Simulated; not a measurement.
Someone proposes this structure and relaxes it. [C4H5Si]+ (intended: bonds 3 C–C, 4 C–H, 2 C–Si, 1 H–Si), positions of C1 and Si3 exchanged.

```xyz
10

C      1.2447     0.9259    -0.1249
C      0.9662    -0.9352    -0.2375
Si    -0.3462    -1.1657    -0.0362
C     -0.5911     1.2154     0.1957
C     -1.2008     0.0149     0.1910
H     -0.7859    -2.1495    -0.0424
H      1.6807    -1.7229    -0.4087
H      2.4065     1.7890    -0.2275
H     -1.1136     2.1456     0.3478
H     -2.2604    -0.1176     0.3425
```
Charge +1, spin multiplicity 1.

### Question
Does this structure survive relaxation with PBE0/def2-TZVP, restricted, and what comes out?

### Answer
After 11 energy evaluations the energy has fallen by 1583.0 kJ/mol and it is the intended molecule with like atoms exchanged. Against the start: Newly counted as bonds: C1–C2 (1.89 → 1.34 Å), C1–C4 (1.89 → 1.51 Å), C1–H8 (1.45 → 1.09 Å). The end point (C2v): minimum.

Final geometry:
Bonds (Å): C1–C2 1.342, C1–C4 1.514, C1–H8 1.086, C2–Si3 1.812, C2–H7 1.080, Si3–C5 1.812, Si3–H6 1.475, C4–C5 1.342, C4–H9 1.086, C5–H10 1.080; angles (°): C2–C1–C4 117.9, C2–C1–H8 123.4, C4–C1–H8 118.7, C1–C2–Si3 102.2, C1–C2–H7 125.4, Si3–C2–H7 132.4, C2–Si3–C5 99.7, C2–Si3–H6 130.1, C5–Si3–H6 130.1, C1–C4–C5 117.9, C1–C4–H9 118.7, C5–C4–H9 123.4, Si3–C5–C4 102.2, Si3–C5–H10 132.4, C4–C5–H10 125.4.

Bonds are judged by distance (1.2 times the sum of covalent radii, 1.32 for bridging hydrogen, 1.5 where pieces are held stiffly; atoms across a flat four-ring of two O, N, S or halogen bridges, and doubly bridged s-block atoms, are not joined).
